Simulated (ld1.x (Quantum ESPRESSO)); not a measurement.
# Pseudopotential generation for samarium: ultrasoft, BP86, scalar-relativistic.

Sm, ultrasoft, made with ld1.x (Quantum ESPRESSO) 7.5 (BP86, scalar-relativistic). Core [Kr] 4d10 5s2, reference 4f6 5p6 5d0 6s1.5 6p0 (charge +0.5). Waves: 6s (bound): rcut 3.10, rcutus 4.25 bohr; 6s channel at 0.55 Ry: rcut 3.10, rcutus 4.25 bohr; 5p (bound): rcut 2.65, rcutus 3.05 bohr; 6p (bound, empty): rcut 2.65, rcutus 3.05 bohr; 5d (bound, empty): rcut 2.25, rcutus 2.70 bohr; 5d channel at 0.6 Ry: rcut 2.25, rcutus 2.70 bohr; 4f (bound): rcut 1.10, rcutus 1.20 bohr; 4f channel at 0.2 Ry: rcut 1.10, rcutus 1.20 bohr. Local part: all-electron potential smoothed inside 1.20 bohr (lloc = -1). Core correction: Bessel-smoothed model core, default radius (core density twice the valence density). Augmentation charge: built from norm-conserving waves at rcut, not smoothed further.

All-electron outer shells of the reference configuration (BP86, scalar-relativistic, ld1.x):

| shell | level (eV) | outermost node (bohr) | outermost maximum (bohr) |
| --- | --- | --- | --- |
| 4d | -131.80 | 0.28 | 0.59 |
| 5s | -46.32 | 0.69 | 1.27 |
| 5p | -26.27 | 0.73 | 1.43 |
| 6s | -6.10 | 1.70 | 3.53 |
| 4f | -5.50 | – | 0.61 |
| 5d | -4.46 | 0.84 | 2.14 |
| 6p | -3.28 | 2.04 | 4.59 |

Problem. Does the generator finish with these settings?

Solution. No. ld1.x (Quantum ESPRESSO) 7.5 stopped with "run_pseudo: Errors in PS-KS equation": the pseudo-atom solver did not find the valence states with the expected number of nodes, which is the usual sign of a ghost state. Before that it printed "Warning: n=1, l=0 expected 0 nodes, found 1".

Time and hardware: the calculation behind this lasted 0.92 s of wall time on one thread (processor not recorded).
